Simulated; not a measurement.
Two structures of C₂H₉ClSi, singlet, reached by relaxing down either side of one saddle point (PBE0-D4/def2-TZVP). Energies are electronic, without zero-point energy. Basis: def2-TZVPP and def2-QZVPP; cores frozen in the correlated methods. Extrapolation: Hartree–Fock as exp(−7.88 √X), correlation as X^−2.97. First:

```
13
angstrom
Si -0.3011 0.1442 -0.9727
Cl 1.4999 1.0540 -1.4464
C -1.1371 1.1553 0.3442
C 0.0501 -1.5970 -0.4249
H -1.1036 0.1474 -2.2230
H 2.3057 0.5531 1.5463
H 2.2653 0.3298 2.2581
H -0.5289 1.1887 1.2509
H -2.1076 0.7185 0.5968
H -1.3012 2.1793 0.0031
H 0.6740 -1.6022 0.4717
H -0.8847 -2.1171 -0.1966
H 0.5691 -2.1540 -1.2074
```

Second:

Si1  (0.001, -0.327, -0.636)
Cl2  (2.260, 2.893, 0.500)
C3  (-1.062, 0.999, 0.139)
C4  (-0.065, -1.935, 0.311)
H5  (-0.396, -0.544, -2.055)
H6  (1.940, 1.757, -0.017)
H7  (1.425, 0.144, -0.674)
H8  (-0.754, 1.197, 1.168)
H9  (-2.110, 0.689, 0.152)
H10  (-0.994, 1.937, -0.417)
H11  (0.266, -1.793, 1.343)
H12  (-1.085, -2.326, 0.335)
H13  (0.575, -2.690, -0.150)
(Å)

Q: Which bonds change from the first to the second?

A: C₂H₇ClSi (C[SiH](C)Cl) + H₂ → C₂H₈Si (C[SiH2]C) + HCl; bonds formed: Si1–H7, Cl2–H6; bonds broken: Si1–Cl2, H6–H7.

Q: Give the saddle point's structure and its height above each. (Judge from chemistry; the value comes from the calculation.)

A: By the calculation: 56.32 kcal/mol above the first and 35.85 kcal/mol above the second (CCSD(T) at an estimated basis limit (MP2 extrapolated from triple and quadruple zeta, plus CCSD(T) − MP2 in triple zeta)).
```csv
atom,x (Å),y (Å),z (Å)
Si1,0.1849,0.0700,-0.4705
Cl2,1.5498,2.2151,-0.7972
C3,-1.1165,1.0908,0.3635
C4,-0.0115,-1.7160,0.0762
H5,0.3009,0.0086,-1.9409
H6,1.7769,0.7442,0.1392
H7,1.6427,-0.0502,0.4842
H8,-0.7337,1.4782,1.3106
H9,-2.0005,0.4816,0.5705
H10,-1.3820,1.9470,-0.2558
H11,-0.0923,-1.8180,1.1614
H12,-0.9322,-2.1087,-0.3704
H13,0.8134,-2.3425,-0.2710
```

No T1 diagnostic of these runs exceeds 0.011.

For scale, one of the runs: CCSD(T)/def2-TZVPP, 272 basis functions, launched by `dft run in.yaml --threads 8 --pin off --events-out ev --progress --plain --max-ram 19148MiB`. The run took 68 s on 8 CPU threads of an AMD EPYC 7R43 (shared host), with 6.9 GiB of host memory at its peak.
